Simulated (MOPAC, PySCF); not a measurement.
C8H8Ge, SMILES `[CH]1=Cc2cccc[c]2[GeH2]1`, neutral singlet in the gas phase. 

Cartesian coordinates (Å):
```xyz
17

C     -2.3676     0.9986    -0.1768
C     -1.1479     1.5685    -0.2300
C      0.0426     0.7087    -0.0936
C      1.3576     1.1778    -0.1321
C      2.4180     0.2813     0.0071
C      2.1720    -1.0790     0.1841
C      0.8567    -1.5557     0.2235
C     -0.2069    -0.6717     0.0860
Ge    -2.1415    -0.9140     0.0823
H     -3.2883     1.5776    -0.2713
H     -1.0013     2.6458    -0.3721
H      1.5529     2.2448    -0.2707
H      3.4466     0.6488    -0.0229
H      3.0074    -1.7751     0.2923
H      0.6770    -2.6253     0.3628
H     -2.7118    -1.4499     1.4080
H     -2.6656    -1.7812    -1.0767
```
Charge 0, spin multiplicity 1.

All levels are single points at this geometry (PBE0-D3(BJ)/def2-SVP); Pople sets use spherical d functions. Orbital energies aren't observables, and empty levels follow the basis.

PBE0-D3(BJ)/def2-TZVP in PySCF gives dipole (D) = 0.45.

### Question
Estimate the dipole (D) from each of these levels: PBE-D3(BJ)/def2-TZVP in PySCF; B3LYP/6-31G* in PySCF; M06-2X/6-31G* in PySCF; PBE/6-31G* in PySCF; HF/3-21G in PySCF; HF/6-31G* in PySCF; HF/STO-3G in PySCF; AM1 in MOPAC.

### Answer

```
level                          dipole (D)
-----------------------------  ----------
PBE-D3(BJ)/def2-TZVP in PySCF        0.47
B3LYP/6-31G* in PySCF                0.50
M06-2X/6-31G* in PySCF               0.40
PBE/6-31G* in PySCF                  0.53
HF/3-21G in PySCF                    0.42
HF/6-31G* in PySCF                   0.47
HF/STO-3G in PySCF                   0.75
AM1 in MOPAC                         0.31
```
